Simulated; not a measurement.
One elementary step

Start structure (GeH$_{3}$Br, singlet), relaxed at PBE0-D4/def2-TZVP:

```
5
angstrom
Ge -0.1690 0.0875 -0.0069
Br 1.8799 -0.9737 0.0767
H -0.9482 -0.5254 -1.1742
H -0.8652 -0.1667 1.3333
H 0.1024 1.5784 -0.2289
```

The step: GeH₃Br ([GeH3][Br]) → GeH₂ + HBr (still joined by a long Ge–Br bond); bonds formed: Br2–H3; bonds broken: Ge1–H3; bonds weakened to dative contacts: Ge1–Br2. Computed with an electronic-structure code (basis: def2-TZVPP and def2-QZVPP); correlated methods freeze the cores. Filled d shells of the heavier atoms are correlated. The def2 sets are not built for correlating such inner shells, so the correlated values are less sure here. Extrapolation: Hartree–Fock as exp(−7.88 √X), correlation as X^−2.97. Energies below are by CCSD(T) at an estimated basis limit (MP2 extrapolated from triple and quadruple zeta, plus CCSD(T) − MP2 in triple zeta).

Task: What are the electronic barrier and the energy of the step, from the start structure to the end structure? (Judge from chemistry; the value comes from the calculation.)

Result: By the calculation: Barrier 2.394 eV; step energy 2.206 eV (uphill); reverse barrier, their difference, 0.188 eV. Barrier and step energy count from the start structure, the reverse barrier from the end structure.

The saddle point: One imaginary mode of 351i cm⁻¹.
| pair | start (Å) | saddle (Å) | end (Å) |
| --- | --- | --- | --- |
| Br2–H3 | 3.12 | 1.46 | 1.43 |
| Ge1–Br2 | 2.31 | 2.93 | 2.76 |
| Ge1–H3 | 1.53 | 2.25 | 3.27 |

Zero-point energy (harmonic, PBE0-D4): ZPE is 0.656 eV at the start and 0.516 eV at the saddle, so the barrier goes from 2.394 to 2.254 eV.

First-order rate constant out of the start structure at 898 K by transition-state theory, with harmonic vibrational free energies alone and no tunnelling: ΔA‡ = 2.111 eV, so k = (kB T/h) exp(−ΔA‡/kB T) ≈ 10^1 s⁻¹ (an order of magnitude at best: rotation, the number of equivalent paths and anharmonicity are left out).

The T1 diagnostic stays at or below 0.011.

Losses and insertions of silylenes and their heavier kin drive the gas-phase chemistry of silicon and germanium vapour deposition.

Labels in which every atom is bracketed show which atoms are joined, not bond orders.

For scale, one of the runs: CCSD(T)/def2-TZVPP, 138 basis functions, launched by `dft run in.yaml --threads 2 --pin off --events-out ev --progress --plain --max-ram 4352MiB`. Time: 8.5 s of wall clock on 2 CPU threads of an Intel Xeon 6975P-C; the host was shared. Peak host memory: 0.82 GiB.
